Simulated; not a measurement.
A set of 12 reactions (redistribution), with CCSD(T)/CBS values in kJ/mol:

| reaction | ΔE |
| --- | --- |
| `C[N](C)[Mg][OH]` + `N[Si]S` → `C[N](C)[Mg][NH2]` + `O[Si]S` | 46.2 |
| `C[SiH](Cl)Cl` + `[NH2][Al]1[CH2][CH2]1` → `C[SiH](N)Cl` + `[Cl][Al]1[CH2][CH2]1` | -32.0 |
| `C[Te]B(O)O` + `C[CH](C)[GeH3]` → `C[Te][GeH3]` + `CC(C)B(O)O` | -38.9 |
| `FC(F)(F)C[O][Hf]([F])([F])[F]` + `[NH2][Ti]([F])([F])[F]` → `[NH2][Hf]([F])([F])[F]` + `FC(F)(F)C[O][Ti]([F])([F])[F]` | 12.8 |
| `B/C=C/[Se][SiH3]` + `B[Se]C` → `C[Se][Se][SiH3]` + `B/C=C/B` | 44.7 |
| `CB(Cl)Br` + `[NH2][AlH][SiH2]O` → `CB(Cl)[SiH2]O` + `[NH2][AlH][Br]` | -76.2 |
| `[NH]=[V]([NH2])([OH])[F]` + `[OH][Ti]([F])([F])[SH]` → `[NH]=[V]([NH2])([OH])[OH]` + `[F][Ti]([F])([F])[SH]` | 2.4 |
| `C[NH][Al]([OH])[F]` + `[F][Zr]([SH])([SH])[SH]` → `C[NH][Al]([OH])[SH]` + `[F][Zr]([F])([SH])[SH]` | -0.6 |
| `N[SiH2][SiH2]CO` + `NB(F)F` → `N[SiH2]B(F)F` + `N[SiH2]CO` | 77.6 |
| `C=C[SiH2][SiH3]` + `N[SiH2]CS[SiH3]` → `N[SiH2][SiH2][SiH3]` + `C=CCS[SiH3]` | 23.3 |
| `CC[SiH2][SiH2]F` + `OC[SiH2]Cl` → `F[SiH2]C[SiH2]Cl` + `CC[SiH2]O` | -227.0 |
| `[CH3][AlH][N]=C=O` + `B[SiH2]C[SiH3]` → `B[SiH2][CH2][AlH][CH3]` + `O=C=N[SiH3]` | 59.1 |

Program: an electronic-structure code. Geometries: PBE0-D4/def2-TZVP. ΔE: electronic, gas phase. CCSD(T)/CBS adds triple-zeta CCSD(T) − MP2 to the extrapolated MP2 energy (def2 sets, frozen cores). This one scheme is used for every species. Double bonds are as drawn, so ΔE can hold a change between cis and trans. Functionals use def2-TZVPP. B3LYP here is the variant with VWN-RPA as its local correlation; programs differ in this. def2 core potentials past Kr. For Br, Ge, Hf, Mg, Se, Te, Ti, V, Zr outer-core shells are correlated without core-valence functions, which leaves a few kJ/mol of doubt a bond. Scalar relativity is left out up to krypton. Each species was taken in one conformer, which may not be the lowest.

(1) Give the mean, mean absolute and largest difference (level minus CCSD(T)/CBS, kJ/mol) for: PBE0-D4, B3LYP-D4, ωB97X-V, ωB97M-V, B2PLYP, PBE, r2SCAN, B3LYP, HF/def2-TZVPP, SCS-MP2/def2-TZVPP, CCSD(T)/def2-TZVPP, HF/def2-QZVPP, MP2/CBS(def2), CCSD/CBS(def2). (Estimate.)

The largest T1 diagnostic in the set is 0.030, for `[NH]=[V]([NH2])([OH])[OH]` (customary mark 0.02).

CCSD(T)/CBS is a level of theory with its own doubt, and the functionals carry their triple-zeta basis error, so these figures describe this set and don't rank the functionals.

## Answers

(1) The calculation gave: 
```json
{"level": "PBE0-D4", "mean": "0.6", "mean absolute": "6.4", "largest": "20.7"}
{"level": "B3LYP-D4", "mean": "-0.4", "mean absolute": "3.9", "largest": "13.0"}
{"level": "ωB97X-V", "mean": "-1.5", "mean absolute": "3.8", "largest": "-16.8"}
{"level": "ωB97M-V", "mean": "-2.3", "mean absolute": "3.4", "largest": "-11.7"}
{"level": "B2PLYP", "mean": "0.1", "mean absolute": "2.0", "largest": "-5.5"}
{"level": "PBE", "mean": "2.4", "mean absolute": "9.4", "largest": "34.0"}
{"level": "r2SCAN", "mean": "0.3", "mean absolute": "4.5", "largest": "11.5"}
{"level": "B3LYP", "mean": "0.1", "mean absolute": "4.3", "largest": "14.0"}
{"level": "HF/def2-TZVPP", "mean": "-3.9", "mean absolute": "10.1", "largest": "-24.4"}
{"level": "SCS-MP2/def2-TZVPP", "mean": "0.5", "mean absolute": "2.5", "largest": "-8.6"}
{"level": "CCSD(T)/def2-TZVPP", "mean": "0.7", "mean absolute": "2.0", "largest": "7.4"}
{"level": "HF/def2-QZVPP", "mean": "-4.1", "mean absolute": "10.3", "largest": "-26.0"}
{"level": "MP2/CBS(def2)", "mean": "0.3", "mean absolute": "4.0", "largest": "-16.5"}
{"level": "CCSD/CBS(def2)", "mean": "-0.6", "mean absolute": "2.1", "largest": "-5.2"}
```

Wall-clock times of runs on species here (5 to 15 atoms): PBE0-D4/def2-TZVPP single point (48 runs), 0.9 to 17 s each on 2 to 4 threads, plus one NVIDIA H100 GPU for 4 of the runs; wB97X-V/def2-TZVPP single point (48 runs), 2.1 to 32 s each on 2 to 4 threads, plus one NVIDIA H100 GPU for 4 of the runs; wB97M-V/def2-TZVPP single point (48 runs), 2.6 to 42 s each on 2 to 4 threads, plus one NVIDIA H100 GPU for 4 of the runs; CCSD(T)/def2-QZVPP single point (5 runs), 14 s to 9 min each on 2 to 4 threads, plus one NVIDIA H100 GPU for 3 of the runs; PBE0-D4/def2-TZVP relaxation (48 runs), 8 s to 2.5 min each on 2 to 4 threads, plus one NVIDIA H100 GPU for 6 of the runs; PBE0-D4/def2-TZVP vibrational analysis (37 runs), 22 s to 12 min each on 2 to 4 threads, plus one NVIDIA H100 GPU for 3 of the runs. They ran on various AMD EPYC, Arm Neoverse and Intel Xeon processors (where recorded). Some hosts and some GPUs were shared with other jobs. The program was a development build.
